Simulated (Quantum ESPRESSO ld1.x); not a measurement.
All-electron atom: Ra4+ in [Hg] 6p4.

All-electron calculation, non-relativistic Kohn-Sham, PBE, spin-unpolarised, spherical densities, point nucleus; relativity is left out, which matters for an element this heavy. Program: ld1.x of Quantum ESPRESSO 7.5.

Energy parts (eV):
total: -628442.4
kinetic: 628311.2
electron-nucleus: -1488845.6
Hartree: 243088.3
exchange-correlation: -10996.2

Orbitals (lengths in bohr, moments of r in powers of bohr; <r^-3> diverges for s and p1/2):
1s: occ. 2; eigenvalue (eV) -91598.5; <r^4> 3.923e-07; <r^2> 0.0003947; <r> 0.01719
2s: occ. 2; eigenvalue (eV) -15747.6; <r^4> 0.00006189; <r^2> 0.006084; <r> 0.07207
2p: occ. 6; eigenvalue (eV) -15210.4; <r^-3> 24480; <r^4> 0.00003847; <r^2> 0.004473; <r> 0.06081
3s: occ. 2; eigenvalue (eV) -3919.09; <r^4> 0.002023; <r^2> 0.03695; <r> 0.1801
3p: occ. 6; eigenvalue (eV) -3659.20; <r^-3> 5479; <r^4> 0.001764; <r^2> 0.03379; <r> 0.1711
3d: occ. 10; eigenvalue (eV) -3173.87; <r^-3> 991.2; <r^4> 0.001140; <r^2> 0.02569; <r> 0.1485
4s: occ. 2; eigenvalue (eV) -976.894; <r^4> 0.04079; <r^2> 0.1693; <r> 0.3880
4p: occ. 6; eigenvalue (eV) -859.213; <r^-3> 1376; <r^4> 0.04251; <r^2> 0.1710; <r> 0.3885
4d: occ. 10; eigenvalue (eV) -640.592; <r^-3> 226.2; <r^4> 0.04579; <r^2> 0.1724; <r> 0.3873
4f: occ. 14; eigenvalue (eV) -340.027; <r^-3> 55.92; <r^4> 0.05231; <r^2> 0.1700; <r> 0.3805
5s: occ. 2; eigenvalue (eV) -230.157; <r^4> 0.7911; <r^2> 0.7503; <r> 0.8200
5p: occ. 6; eigenvalue (eV) -186.682; <r^-3> 303.8; <r^4> 0.9916; <r^2> 0.8319; <r> 0.8614
5d: occ. 10; eigenvalue (eV) -112.156; <r^-3> 39.88; <r^4> 1.808; <r^2> 1.091; <r> 0.9804
6s: occ. 2; eigenvalue (eV) -61.2925; <r^4> 18.24; <r^2> 3.612; <r> 1.804
6p: occ. 4; eigenvalue (eV) -48.9820; <r^-3> 53.53; <r^4> 27.71; <r^2> 4.425; <r> 1.994

The highest occupied level is 6p at -48.982 eV. The density falls to 0.001 e/bohr^3 at r = 3.65 bohr.

Run time: the run behind this took 0.71 s on one thread (processor not recorded).
